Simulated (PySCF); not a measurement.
In(F)2(Me)(SH2) (CH5F2InS), SMILES S.[CH3][In]([F])[F] (of its parts, which are bonded in the computed structure), neutral, multiplicity 1.

Coordinates come from a B3LYP-D3(BJ)/def2-SVP optimisation. The structure was generated by enumeration; whether it is a known compound was not checked. The def2 effective core potentials stand for the cores of In; spin–orbit coupling is left out.

Method: TDA-PBE/def2-SVPD run with PySCF 2.14.0.

Vertical excitations. The molecule is in vacuum. State labels are in the subgroup Cs.

| state | symmetry | energy (eV) | λ (nm) | f | main pairs |
|---|---|---|---|---|---|
| S1 | A' | 5.52 | 225 | 0.119 | HOMO→LUMO 75 %, HOMO−1→LUMO 15 % |
| S2 | A" | 5.85 | 212 | 0.016 | HOMO−2→LUMO 95 % |
| S3 | A' | 5.89 | 210 | 0.079 | HOMO−1→LUMO 65 %, HOMO−4→LUMO 21 % |
| S4 | A" | 5.92 | 210 | 0.002 | HOMO−3→LUMO 99 % |
| S5 | A" | 6.39 | 194 | 0.000 | HOMO→LUMO+2 97 % |
| S6 | A' | 6.43 | 193 | 0.027 | HOMO−5→LUMO 59 %, HOMO→LUMO+1 28 % |
| S7 | A' | 6.53 | 190 | 0.078 | HOMO→LUMO+1 47 %, HOMO−1→LUMO+1 26 %, HOMO−5→LUMO 17 % |
| S8 | A' | 6.66 | 186 | 0.122 | HOMO→LUMO+3 55 %, HOMO−4→LUMO 26 % |
| S9 | A" | 6.69 | 185 | 0.000 | HOMO−1→LUMO+2 97 % |
| S10 | A" | 6.81 | 182 | 0.000 | HOMO−2→LUMO+1 81 %, HOMO−6→LUMO 16 % |
| T1 | A' | 4.89 | 254 | 0 | HOMO→LUMO 91 % |
| T2 | A' | 5.26 | 236 | 0 | HOMO−1→LUMO 90 % |
| T3 | A" | 5.56 | 223 | 0 | HOMO−2→LUMO 99 % |
| T4 | A" | 5.70 | 217 | 0 | HOMO−3→LUMO 99 % |
Triplets are in the Tamm–Dancoff approximation.
